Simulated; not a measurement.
Consider the ligand exchange at the Sb–C bond: `C[CH](C)[SbH2]` + `C#CO` → `C#C[O][SbH2]` + `CCC`.

Program: an electronic-structure code. Geometries: PBE0-D4/def2-TZVP. ΔE: electronic, gas phase. CCSD(T)/CBS adds triple-zeta CCSD(T) − MP2 to the extrapolated MP2 energy (def2 sets, frozen cores). This one scheme is used for every species. Functionals use def2-TZVPP. B3LYP here is the variant with VWN-RPA as its local correlation; programs differ in this. HSE06 is defined as in plane-wave codes. Elements past krypton have def2 core potentials. For Sb outer-core shells are correlated without core-valence functions, which leaves a few kJ/mol of doubt a bond. Each species was taken in one conformer, which may not be the lowest.

CCSD(T)/CBS gives -42.6 kJ/mol.

Task: Another level gave -53.0 kJ/mol. Which?
A. CCSD(T)/def2-TZVPP
B. B3LYP/def2-TZVPP
C. r2SCAN-D4/def2-TZVPP
D. HSE06/def2-TZVPP

Result: C. r2SCAN-D4 -53.0, HSE06 -48.3, B3LYP -63.9, CCSD(T)/def2-TZVPP -41.1 kJ/mol.

Largest T1 diagnostic among the species: 0.015.

In def2-TZVPP, CCSD(T) changes the Hartree–Fock value by +26.6 kJ/mol (the triples alone add +2.3 kJ/mol) and MP2 changes it by +30.1 kJ/mol. From BLYP to BHLYP (50 % exact exchange), in def2-TZVPP and without D4, ΔE moves by +6.3 kJ/mol. The D4 term adds +7.6 kJ/mol with B3LYP and +4.1 kJ/mol with PBE0; it sums over pairs of atoms, weighted by their polarisabilities, and B3LYP, whose exchange is more repulsive, gets the larger term.

CCSD(T)/CBS has its own doubt, a few kJ/mol and more with outer-core shells, so smaller differences from it don't rank the levels.

Wall-clock times of runs on species here (5 to 13 atoms): PBE0-D4/def2-TZVPP single point (4 runs), 0.45 to 2.3 s each; r2SCAN-D4/def2-TZVPP single point (4 runs), 1 to 4.8 s each; PBE0-D4/def2-TZVP relaxation (4 runs), 3.5 to 22 s each; CCSD(T)/def2-TZVPP single point (4 runs), 2.7 s to 1.8 min each; PBE0-D4/def2-TZVP vibrational analysis (4 runs), 10 s to 1.8 min each. They ran on 2 to 4 threads of AMD EPYC 9B14 or Arm Neoverse V2 (where recorded). Some hosts were shared with other jobs. The program was a development build.
